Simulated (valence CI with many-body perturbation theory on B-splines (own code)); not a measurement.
**Fl³²⁺: key properties**

Method: valence CI with perturbative core correlation (CI+MBPT): four valence electrons over a frozen Dirac-Fock core [Xe] 4f14 5d10, radial functions for each j: 8 s, 8 p, 9 d, 9 f, 6 g, 3 h, 2 i, with the one-electron correlation potential Σ1, the two-electron term Σ2, the three-electron term Σ3, Breit, model QED; selected CI, second order for the rest (own B-spline code, finite nucleus).

The last digits are not significant, and no measured levels were compared; by estimate large intervals hold to a few tenths of a per cent, small ones and those within an open d or f shell to about a per cent. Core correlation moves these levels by up to 15000 cm⁻¹, and in measured spectra 5 to 20 % of such shifts remained as error; rates that hang on mixing are uncertain with them. The start configuration was taken from a lighter ion of the sequence.

Levels are named by their leading jj configuration (3d3/2^4 stands for four electrons in 3d with j = 3/2), which in mixed levels can hold well under half, so a name can repeat and another be missing.

Rates and lifetimes use the calculated energies. Strong lines usually hold to 10 to 20 %, long lifetimes can be off by a factor of two.

(1) What is the ground level?

(2) What is the ionisation energy?

(3) How well does LS coupling describe the low levels?

(4) Where does the other parity begin?

(5) Name the longest-lived excited levels whose lifetime is computed, and their main decay.

Answers

(1) (5f5/2^4) J=4, composition 41 % 5f⁴ ⁵I + 38 % 5f⁴ ³H + 8 % 5f⁴ ¹G, g = 0.770.

(2) 931.51 eV.

(3) Among the lowest 20 levels the leading LS term, summed over configurations, holds 42 % on average. For single configurations the figures are 42 % in LS and 95 % in jj coupling. Terms mix most in the J = 4 level at 134780 cm⁻¹, where the leading one holds 24 %.

(4) At (5f5/2^3 6s) J=4, 104840 cm⁻¹.

(5) (5f5/2^4) J=2 at 21022 cm⁻¹ lives 114 s, mostly by E2 to (5f5/2^4) J=4; (5f5/2^3 5f7/2) J=8 at 91372 cm⁻¹ lives 4.44 s, mostly by M1 to (5f5/2^3 5f7/2) J=7; (5f5/2^3 5f7/2) J=7 at 88363 cm⁻¹ lives 753 ms, mostly by M1 to (5f5/2^3 5f7/2) J=6.

Time and hardware: the run behind this needed 7.2 min on one thread of Arm Neoverse V1. The host was shared, so the time is rough.
